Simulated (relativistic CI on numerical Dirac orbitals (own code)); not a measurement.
Bh⁵⁴⁺: computed level list

Calculated at this level of theory: Dirac-Coulomb-Breit CI, orbitals from a KLI potential per configuration, model QED (radiative potential, 1s self-energy scaled to tabulated hydrogen-like ionisation energies), unscaled Slater integrals (own radial code, finite nucleus).

Configurations in the expansion (outside the closed core [Ar] 3d10 4p6 4d10): 4s2 4f7, 4s2 4f6 5s, 4s2 4f5 5s2, 4s 4f8, 4f9, 4f7 5s2. Levels of other configurations are missing.

The lowest level is 4s2 4f7 4D°_7/2, with 21 % of that term; Hund's rules for 4s2 4f7 give 8S° with J = 7/2, of which the calculation keeps J, while another term leads.

```csv
No.,Configuration,Term,J,E (cm⁻¹),%,Lifetime (s),jj configuration (%)
1,4s2 4f7,4D°,7/2,0,21,,4f7/2 (93)
2,4s2 4f7,6P°,7/2,189970,24,3.00e-06,4f5/2^5 4f7/2^2 (86)
3,4s2 4f7,4H°,9/2,250674,23,4.08e-06,4f5/2^5 4f7/2^2 (98)
4,4s2 4f7,4F°,5/2,252143,21,2.08e-06,4f5/2^5 4f7/2^2 (96)
5,4s2 4f7,4K°,17/2,263946,29,,4f5/2^5 4f7/2^2 (97)
6,4s2 4f7,2H°,11/2,289042,20,1.30e-03,4f5/2^5 4f7/2^2 (95)
7,4s2 4f7,4D°,7/2,290579,16,2.83e-05,4f5/2^5 4f7/2^2 (90)
8,4s2 4f7,2I°,13/2,295874,24,2.99e-01,4f5/2^5 4f7/2^2 (96)
9,4s2 4f7,4S°,3/2,308720,20,2.79e-04,4f5/2^5 4f7/2^2 (87)
10,4s2 4f7,2G°,9/2,311666,18,4.06e-05,4f5/2^5 4f7/2^2 (96)
11,4s2 4f7,4I°,15/2,322304,21,5.13e-04,4f5/2^5 4f7/2^2 (92)
12,4s2 4f7,4H°,11/2,346170,20,3.11e-04,4f5/2^5 4f7/2^2 (92)
13,4s2 4f7,4D°,5/2,352262,20,2.65e-05,4f5/2^5 4f7/2^2 (89)
14,4s2 4f7,4H°,13/2,364289,20,7.15e-04,4f5/2^5 4f7/2^2 (93)
15,4s2 4f7,4F°,7/2,375424,20,4.36e-05,4f5/2^5 4f7/2^2 (90)
16,4s2 4f7,4D°,3/2,389734,30,6.36e-05,4f5/2^5 4f7/2^2 (84)
17,4s2 4f7,4D°,1/2,412097,59,1.85e-03,4f5/2^5 4f7/2^2 (85)
18,4s2 4f7,2G°,9/2,413713,22,1.74e-04,4f5/2^5 4f7/2^2 (88)
19,4s2 4f7,8S°,7/2,422542,30,1.35e-06,4f5/2^4 4f7/2^3 (77)
20,4s2 4f7,6D°,9/2,470357,26,2.03e-06,4f5/2^4 4f7/2^3 (96)
21,4s2 4f7,2F°,5/2,475625,33,1.26e-05,4f5/2^5 4f7/2^2 (67)
22,4s2 4f7,6I°,17/2,480602,33,3.00e-06,4f5/2^4 4f7/2^3 (96)
23,4s2 4f7,6P°,5/2,491134,34,1.32e-06,4f5/2^4 4f7/2^3 (86)
24,4s2 4f7,6I°,11/2,492854,36,2.98e-06,4f5/2^4 4f7/2^3 (94)
25,4s2 4f7,6I°,15/2,503589,33,3.93e-06,4f5/2^4 4f7/2^3 (90)
26,4s2 4f7,6D°,7/2,503994,26,2.15e-06,4f5/2^4 4f7/2^3 (90)
27,4s2 4f7,6I°,13/2,506702,38,4.17e-06,4f5/2^4 4f7/2^3 (91)
28,4s2 4f7,2O°,23/2,515228,44,,4f5/2^4 4f7/2^3 (99)
29,4s2 4f7,4N°,19/2,517552,30,7.21e-06,4f5/2^4 4f7/2^3 (99)
30,4s2 4f7,6D°,3/2,520465,17,1.42e-06,4f5/2^4 4f7/2^3 (95)
31,4s2 4f7,6D°,1/2,533182,47,2.26e-06,4f5/2^4 4f7/2^3 (90)
32,4s2 4f7,4H°,13/2,533574,30,3.21e-06,4f5/2^4 4f7/2^3 (98)
33,4s2 4f7,4K°,11/2,537796,23,2.14e-06,4f5/2^4 4f7/2^3 (97)
34,4s2 4f7,4G°,9/2,538302,24,3.12e-06,4f5/2^4 4f7/2^3 (95)
35,4s2 4f7,6G°,7/2,539723,29,1.48e-06,4f5/2^4 4f7/2^3 (97)
36,4s2 4f7,2N°,21/2,541794,28,3.31e-03,4f5/2^4 4f7/2^3 (98)
37,4s2 4f7,6P°,3/2,548721,32,2.87e-06,4f5/2^4 4f7/2^3 (78)
38,4s2 4f7,4L°,15/2,551283,29,4.07e-06,4f5/2^4 4f7/2^3 (95)
39,4s2 4f7,4H°,11/2,553931,34,4.49e-06,4f5/2^4 4f7/2^3 (98)
40,4s2 4f7,2F°,5/2,556100,21,3.10e-06,4f5/2^4 4f7/2^3 (88)
41,4s2 4f7,6G°,9/2,564330,18,3.20e-06,4f5/2^4 4f7/2^3 (94)
42,4s2 4f7,6G°,11/2,568919,22,2.91e-06,4f5/2^4 4f7/2^3 (95)
43,4s2 4f7,4K°,15/2,570748,26,4.20e-06,4f5/2^4 4f7/2^3 (99)
44,4s2 4f7,4G°,7/2,570991,35,4.31e-06,4f5/2^4 4f7/2^3 (95)
45,4s2 4f7,2I°,13/2,573954,16,4.89e-06,4f5/2^4 4f7/2^3 (94)
```

Energies count from the lowest computed level; ° marks odd parity; lifetimes are radiative, by E1, M1, E2, M2 decay to levels of this space only; some are left blank where a channel outside the calculation adds to the decay or the decay crosses a small, uncertain gap. Filled j subshells are mostly left out of the jj labels.

The mean weight of the leading LS term, summed over parents, in these 45 levels is 27 %, and that of the leading jj configuration (from the same eigenvectors) 92 %, so jj coupling describes them better and the LS labels are nominal.

At this charge energies of transitions that change n are usually good to better than 1 %, and those within a shell (Δn = 0) to a few per cent.

LS names give the leading component of a level, which can be under half, so a name can repeat, a term be missing and a line seem to break the LS rules.

The calculation behind this took 0.99 s (wall time) on one thread (processor not recorded).
